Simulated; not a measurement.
Abridged output of a molecular run:

```
Functional definition: HF
1484 factors; integrals over basis functions are off by at most 8.5e-4 eV
mean field evaluation 1: about -25549.4359 eV, gradient 4.3e1 eV
mean field evaluation 2: about -25549.7695 eV, gradient 4.3e1 eV
mean field evaluation 4: about -25553.5380 eV, gradient 3.8e0 eV
mean field evaluation 8: about -25553.6023 eV, gradient 3.3e-1 eV
mean field -25553.60282126 eV, -939.0775828271 hartree, gradient 5.5e-6 eV, S^2 0.000000; 0 other end points of the search recorded, 0 dependent functions left out
13 core orbitals not correlated: weight in the atoms' cores, before any rotation towards them, 1.000 or more for the frozen orbitals, at most 0.000 for the correlated occupied ones
reference -25553.60282126 eV, -939.0775828271 hartree; 16, 16 occupied and 218, 218 virtual orbitals, 1484 factors
second order -26.03981282 eV of doubles, -0.00000000 eV of singles
cycle   1  -26.42459780 eV  change   -3.8e-1 eV  update   1.1e-1
cycle   2  -27.07702557 eV  change   -6.5e-1 eV  update   3.1e-2
cycle   3  -27.21734080 eV  change   -1.4e-1 eV  update   1.6e-2
cycle   4  -27.20087176 eV  change    1.6e-2 eV  update   3.3e-3
cycle   5  -27.20041354 eV  change    4.6e-4 eV  update   1.5e-3
cycle   6  -27.20107885 eV  change   -6.7e-4 eV  update   4.3e-4
cycle   7  -27.20080976 eV  change    2.7e-4 eV  update   1.8e-4
cycle   8  -27.20076965 eV  change    4.0e-5 eV  update   5.7e-5
cycle   9  -27.20079120 eV  change   -2.2e-5 eV  update   2.4e-5
perturbative correction -1.05751460 eV, -0.0388629449 hartree
Total energy: -25581.86112706 eV, -940.1160564111 hartree
```

Its atoms:

Cartesian coordinates in Å:
```
O 0.7331 1.3462 -0.8039
C 0.2720 0.0989 -1.1271
Cl 1.3243 -0.6833 -2.3647
O 0.2159 -0.7558 -0.0546
Si -0.6770 -0.4296 1.3111
H 1.6318 1.2620 -0.4619
H -0.7009 0.2324 -1.6037
H 0.0116 0.5557 2.1802
H -0.8030 -1.7275 2.0082
H -2.0078 0.1009 0.9165
```

(1) Which basis set was used?
A. def2-TZVPP
B. def2-TZVPPD
C. cc-pV(Q+d)Z
D. def2-SVP

(2) Write the keys of the input that set method, charge and spin (a neutral closed shell needs none for the last two).

## Answers

(1) A. It gives 247 functions.

(2) 
```yaml
correlation: {method: ccsd_t}
```

Wall-clock times of runs on this molecule (10 atoms): CCSD(T)/def2-SVP single point, 4.2 s; CCSD(T)/def2-TZVPP single point, 2.5 min. They ran on 4 threads of Arm Neoverse V1. The hosts were shared, so the times are rough. The program was a development build.
